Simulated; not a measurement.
Values are calculated unless marked as measured or tabulated.
Cf XXVI, configuration [Xe] 4f14 5d5.

Code: a radial shooting solver on a logarithmic mesh with Libxc functionals. Model: scalar-relativistic Kohn-Sham, LB94 model potential, spin-polarised, spherical densities, finite nucleus; open shells are filled with parallel spins first (spin-orbit coupling, left out, can overturn this in heavy ions); Fermi nuclear charge, rms radius 5.84 fm (estimated from 0.836 A^(1/3) + 0.57 fm).

Energy parts (hartree):
kinetic: 39634.2528
electron-nucleus: -82085.1431
Hartree: 10277.4486
(The LB94 potential has no energy functional, so no total or exchange-correlation energy is given.)

Orbitals (lengths in bohr, moments of r in powers of bohr):
orbital,occ.,eigenvalue (hartree),<r>
1s down,1,-5018.174,0.01238
1s up,1,-5018.172,0.01238
2s up,1,-982.1873,0.05191
2s down,1,-982.1692,0.05190
2p up,3,-801.5318,0.04927
2p down,3,-801.5168,0.04927
3s up,1,-270.9491,0.1341
3s down,1,-270.9241,0.1341
3p up,3,-221.5249,0.1397
3p down,3,-221.5018,0.1397
3d up,5,-182.7056,0.1275
3d down,5,-182.6645,0.1275
4s up,1,-88.62836,0.2880
4s down,1,-88.57783,0.2881
4p up,3,-72.49306,0.3123
4p down,3,-72.45847,0.3126
4d up,5,-57.68084,0.3218
4d down,5,-57.65458,0.3221
4f up,7,-42.57916,0.3102
4f down,7,-42.55959,0.3105
5s up,1,-37.07589,0.5682
5s down,1,-37.06850,0.5663
5p up,3,-31.52774,0.6287
5p down,3,-31.47163,0.6262
5d up,5,-26.00931,0.6883
5d down,0,-25.91837,0.6855

The highest occupied level is 5d up at -707.75 eV. Summed over all electrons, <r^2> = 10.01 bohr^2, which gives a Langevin (diamagnetic) susceptibility term of -7.93 x 10^-6 cm^3/mol. Spin moment in Bohr magnetons: 5.

The calculation behind this needed 0.35 s of wall time on one thread (processor not recorded).
